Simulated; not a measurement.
PBE against PBE0 for F3H3Si3, multiplicity 1. Each level is taken at its own relaxed geometries (where no basis is named, def2-TZVP; DFT functionals carry a dispersion term only where D3 is named).

The structure compared is the lowest at PBE0 among those that both levels reach and that pass the checks made (modes over 15 cm⁻¹, clear bonding, no singlet with degenerate open orbitals and, where defined, T1 under 0.022 for singlets or 0.03 for open shells and <S²> within 0.1 of the pure value). Its geometry at PBE0:

```xyz
9

Si    -1.0758    -0.8421    -0.0691
F      1.9166    -0.8309    -1.4593
F      2.3193    -0.6853     1.0432
Si    -0.2672     1.3173     0.1741
Si     1.2454    -0.3899    -0.0888
F     -0.6648     2.6917    -0.5360
H     -2.0642    -1.5509     0.7873
H     -1.2340    -1.2279    -1.5000
H     -0.1752     1.5179     1.6486
```
Charge 0, spin multiplicity 1.

```tsv
quantity	PBE	PBE0	PBE − PBE0
F[Si@H]1[Si@@H](F)[Si@H]1F (Cs) above F[Si@H]1[SiH2][Si]1(F)F (C1) (kcal/mol)	7.2	7.8	-0.6
F[Si](=[SiH2])[SiH](F)F (C1) above F[Si@H]1[SiH2][Si]1(F)F (C1) (kcal/mol)	9.0	10.5	-1.4
F/[SiH]=[Si](\F)[SiH2]F (C1) above F[Si@H]1[SiH2][Si]1(F)F (C1) (kcal/mol)	17.9	20.5	-2.5
F[SiH2][Si](F)(F)[SiH] (C1) above F[Si@H]1[SiH2][Si]1(F)F (C1) (kcal/mol)	21.8	20.9	+0.9
mean F–Si bond (Å)	1.612	1.591	+0.021
mean Si–H bond (Å)	1.501	1.490	+0.011
shortest Si–Si bond (Å)	2.308	2.296	+0.012
longest Si–Si bond (Å)	2.387	2.365	+0.022
highest mode (cm⁻¹)	2153	2224	-70
harmonic zero-point energy (kcal/mol)	21.05	21.95	-0.90
```

Energy differences are electronic, without zero-point terms. The ab initio and DFT runs are restricted. Only some starts were tried; other isomers or loose complexes may lie lower. Modes are matched by rank, not by symmetry. 

PBE0 is itself an approximate functional, so these are differences between two approximations. Differences are taken before rounding.
Bonds are judged by distance (1.2 times the sum of covalent radii, 1.32 for bridging hydrogen, 1.5 where pieces are held stiffly; atoms across a flat four-ring of two O, N, S or halogen bridges, and doubly bridged s-block atoms, are not joined).
